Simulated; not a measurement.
`C=[C](F)[GaH][AlH2]` → `F/[C]([GaH2])=[CH]/[AlH2]`  (isomerisation)

Gas-phase electronic energies from the program, PBE0-D4/def2-TZVP geometries. CCSD(T)/CBS adds triple-zeta CCSD(T) − MP2 to the extrapolated MP2 energy (def2 sets, frozen cores). DFT in def2-TZVPP. HSE06 is defined as in plane-wave codes. For Ga outer-core shells are correlated without core-valence functions, which leaves a few kJ/mol of doubt a bond. Scalar relativity is left out up to krypton. One conformer a species, not always the lowest. Close contacts that the SMILES don't draw, and that count in the energies: H···Al 1.91 Å in `F/[C]([GaH2])=[CH]/[AlH2]`.

Question: Is it downhill or uphill in electronic energy at CCSD(T)/CBS, and by how much? (Best estimate.)

Answer: Computed: Downhill: ΔE = -2.6 kcal/mol.

Question: What do these levels give: BLYP-D4, HSE06-D4, ωB97M-V, BLYP, PBE0, r2SCAN0, CAM-B3LYP, CCSD/def2-SVP, CCSD(T)/def2-SVP, HF/def2-TZVPP, MP2/def2-TZVPP, SCS-MP2/def2-QZVPP? (Estimate.)

Answer: the program gave: BLYP-D4 -1.6, HSE06-D4 -3.0, ωB97M-V -3.6, BLYP 0.4, PBE0 -2.2, r2SCAN0 -3.8, CAM-B3LYP -1.4, CCSD/def2-SVP -1.3, CCSD(T)/def2-SVP -2.2, HF/def2-TZVPP 1.5, MP2/def2-TZVPP -4.7, SCS-MP2/def2-QZVPP -3.3 kcal/mol.

Largest T1 diagnostic among the species: 0.014.

The D4 term adds −1.5 kcal/mol with B3LYP and −0.7 kcal/mol with PBE0; it sums over pairs of atoms, weighted by their polarisabilities, and B3LYP, whose exchange is more repulsive, gets the larger term. Leaving LDA and LC-ωPBE aside and taking each functional with its dispersion term where it has one, the values, not all of them listed here, spread over 4.1 kcal/mol, from B97M-V to BLYP-D4. LDA lies −4.1 kcal/mol from PBE without D4. From BLYP to BHLYP (50 % exact exchange), in def2-TZVPP and without D4, ΔE moves by −1.0 kcal/mol.

B3LYP here is the variant with VWN-RPA as its local correlation; programs differ in this.

Wall-clock times of runs on species here (10 atoms): BLYP-D4/def2-TZVPP single point (2 runs), 1.2 to 3.4 s each; PBE0-D4/def2-TZVPP single point (2 runs), 2 to 5.5 s each; B97M-V/def2-TZVPP single point (2 runs), 4.1 to 13 s each; wB97M-V/def2-TZVPP single point (2 runs), 6.5 to 18 s each; PBE0-D4/def2-TZVP relaxation (2 runs), 22 s to 2.4 min each; PBE0-D4/def2-TZVP vibrational analysis (2 runs), 89 s to 4.3 min each. They ran on 4 threads of Arm Neoverse V1 or Intel Xeon 6975P-C. The hosts were shared, so the times are rough. The program was a development build.
